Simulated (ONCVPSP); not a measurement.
# Pseudopotentials across the periodic table

Generated with ld1.x 7.5 (TM, RRKJ, ultrasoft, PAW), atompaw 4.2 or ONCVPSP 4.0.1. The cutoff is in Ry: for ld1.x and atompaw files where the sum of valence levels is converged to 10 mRy in a Bessel basis, for ONCV files where the hardest occupied wave has 1 mHa per electron of residual kinetic energy. The error is the largest all-electron minus pseudo excitation energy over each file’s own four to seven test configurations (ionisations up to +4, promotions, holes and added fractions of an electron), all of which were solved. The labels leave out finer settings (local radius, basis sizes, second energies), which also bear on the numbers. Spin-polarised tests are not counted. The rows are a selection from randomly drawn settings: files with unsolved tests, undetermined cutoffs or missed reference levels are left out.

A true bound ghost makes a file unfit for plane-wave use even where its test errors are small: the radial tests pick states by their node count and pass the ghost by.

| element | potential | cutoff (Ry) | largest error (meV) | bound ghosts |
| --- | --- | --- | --- | --- |
| Sr | ONCV, PBE, fully relativistic, rc 2.10/2.05/1.90 (spd), local smoothed, core correction yes, reference 4s2 4p6 5s1.75, qcut 5.8/5.8/5.7, projectors 2/2/2 | 22 | -8.6 | none |
| Nb | ONCV, PW91, scalar-relativistic, rc 1.20/1.80/2.45 (spd), local smoothed, core correction no, reference 4s2 4p6 4d3.5, qcut 5.7/7.2/6.4, projectors 2/2/2 | 199 | +126 | none |
| I | ONCV, revPBE, scalar-relativistic, rc 1.75/2.10/2.15 (spd), local smoothed, core correction yes, reference 5s2 5p4.5, qcut 3.9/3.2/4.9, projectors 3/1/2 | 33 | -77 | s |
| Nd | ONCV, LDA (Perdew-Wang 92), scalar-relativistic, rc 1.76/2.00/2.25 (spd), local smoothed, core correction yes, reference 5s2 5p6 5d1 6s2, qcut 5.3/7.2/3.8, projectors 3/2/1 | 32 | -42 | none |
| Sm | ONCV, Wu-Cohen, scalar-relativistic, rc 3.12/3.00/3.64 (spd), local smoothed, core correction yes, reference 5s2 5p6 5d1 6s1.75 6p0.25, qcut 5.3/5.8/4.5, projectors 2/2/3 | 14 | -3.2 | none |
| Pb | ONCV, LDA (Perdew-Zunger), scalar-relativistic, rc 1.65/1.60/1.65 (spd), local smoothed, core correction yes, reference 5s2 5p6 5d10 6s2 6p2, qcut 6.3/9.2/7.7, projectors 2/2/1 | 49 | -29 | none |
| At | ONCV, Wu-Cohen, scalar-relativistic, rc 1.85/1.85/1.85 (spd), local s, core correction yes, reference 5d10 6s2 6p5, qcut 3.8/4.7/8.2, projectors 0/1/1 | 51 | -242 | none |
| Pa | ONCV, PBE, scalar-relativistic, rc 2.25/2.05/1.80/1.30 (spdf), local smoothed, core correction no, reference 5d10 5f2 6s2 6p6 6d1 7s1, qcut 5.7/4.7/8.6/7.8, projectors 2/2/2/2 | 267 | -28 | s, p |
| Es | ONCV, PBE, scalar-relativistic, rc 1.75/2.25/1.85/1.50 (spdf), local smoothed, core correction yes, reference 5f11 6s2 6p6 7s1 7p1, qcut 5.8/6.5/5/11.7, projectors 2/2/2/2 | 108 | +37 | s |

Problem. Fill in the row for Cd: ONCV, PBE, scalar-relativistic, rc 1.65/1.05/1.50 (spd), local smoothed, core correction yes, reference 4s2 4p6 4d10 5s2, qcut 8.6/7.6/11.6, projectors 2/3/2.

Solution. cutoff 173 Ry, largest error -13 meV, bound ghosts: none.

Cost: 10 timed runs behind this took 4.3 to 9.8 s of wall time each (median 5.3 s), on one thread (processor not recorded).
